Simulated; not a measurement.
The fermium ion Fm2+, configuration [Rn] 5f12.

Method: Dirac Kohn-Sham, PBE, spin-unpolarised, spherical densities, finite nucleus; open shells fill j = l - 1/2 first; Fermi nuclear charge, rms radius 5.89 fm (estimated from 0.836 A^(1/3) + 0.57 fm); computed with a radial shooting solver on a logarithmic mesh with Libxc functionals.

Energy parts (hartree):
| part | energy |
|---|---|
| total | -34880.5066 |
| kinetic | 44890.0382 |
| electron-nucleus | -92018.2814 |
| Hartree | 12808.3362 |
| exchange-correlation | -560.5996 |

Orbitals (lengths in bohr, moments of r in powers of bohr; r(max) is where P^2 peaks):
orbital  occ.  eigenvalue (hartree)    r(max)      <r^2>  small-component weight
1s1/2       2             -5223.962  0.006922  0.0002052                1.55e-01
2s1/2       2             -1008.397   0.04254   0.002977                3.72e-02
2p1/2       2             -976.7962   0.02952   0.002004                3.75e-02
2p3/2       4             -761.9527   0.03955   0.003160                3.05e-02
3s1/2       2             -261.4707    0.1207    0.01934                1.29e-02
3p1/2       2             -246.6602    0.1110    0.01719                1.29e-02
3p3/2       4             -196.0870    0.1307    0.02321                1.08e-02
3d3/2       4             -172.7336   0.09983    0.01722                1.07e-02
3d5/2       6             -163.0153    0.1049    0.01880                1.03e-02
4s1/2       2             -70.05375    0.2676    0.08818                4.85e-03
4p1/2       2             -63.13203    0.2626    0.08689                4.75e-03
4p3/2       4             -49.40412    0.2998     0.1125                3.95e-03
4d3/2       4             -38.46305    0.2864     0.1096                3.74e-03
4d5/2       6             -36.02547    0.2967     0.1173                3.55e-03
4f5/2       6             -21.60790    0.2476     0.1062                3.21e-03
4f7/2       8             -20.93092    0.2520     0.1098                3.13e-03
5s1/2       2             -16.45315    0.5444     0.3605                1.68e-03
5p1/2       2             -13.58758    0.5552     0.3838                1.58e-03
5p3/2       4             -10.03604    0.6292     0.4980                1.28e-03
5d3/2       4              -5.83828    0.6659     0.6028                1.06e-03
5d5/2       6              -5.31344    0.6891     0.6501                9.90e-04
6s1/2       2              -2.72309     1.144      1.766                4.02e-04
6p1/2       2              -1.87389     1.239      2.208                3.21e-04
6p3/2       4              -1.33403     1.460      3.173                2.20e-04
5f5/2       6              -0.75303    0.8180      1.474                5.22e-04
5f7/2       6              -0.68086    0.8359      1.604                4.92e-04

The highest occupied level is 5f7/2 at -18.527 eV. For comparison, the ionisation energy in NIST's Atomic Spectra Database is 23.2 eV (semi-empirical). In exact Kohn-Sham theory the highest level is minus the ionisation energy, but local and semilocal functionals leave it too shallow, through self-interaction and a potential that decays too fast; potentials with the right tail come closer.

Beside tabulated values, note that spin-unpolarised runs miss the spin-polarisation part of the exchange energy of open shells.

Run time: the run behind this needed 0.21 s of wall time on one thread (processor not recorded).
